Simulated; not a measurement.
Trial structure: [W(O)2F]+ (intended: SMILES [O]=[W+](=[O])[F]), every atom displaced at random, sigma 0.40 A.

```xyz
4

W      0.5688     0.3025     0.5742
O      1.9647    -0.8456    -0.8887
O     -1.6811    -1.0625     2.0020
F     -0.8524     1.6056    -1.6875
```
Charge +1, spin multiplicity 1.

The numbers are results of PBE/def2-TZVP with def2 ECPs, restricted as run, not measurements.

After 12 energy evaluations the energy has fallen by 407.3 kcal/mol and the intended bonds are there. Against the start: Newly counted as bonds: W1–O3 (2.99 → 1.69 Å), W1–F4 (2.97 → 1.82 Å). The end point (Cs): minimum.

Final geometry:
Bonds (Å): W1–O2 1.690, W1–O3 1.690, W1–F4 1.823; angles (°): O2–W1–O3 103.2, O2–W1–F4 104.7, O3–W1–F4 104.7.

Spin–orbit coupling is left out, which matters for heavy atoms. Bonds are judged by distance (1.2 times the sum of covalent radii, 1.32 for bridging hydrogen, 1.5 where pieces are held stiffly; atoms across a flat four-ring of two O, N, S or halogen bridges, and doubly bridged s-block atoms, are not joined).
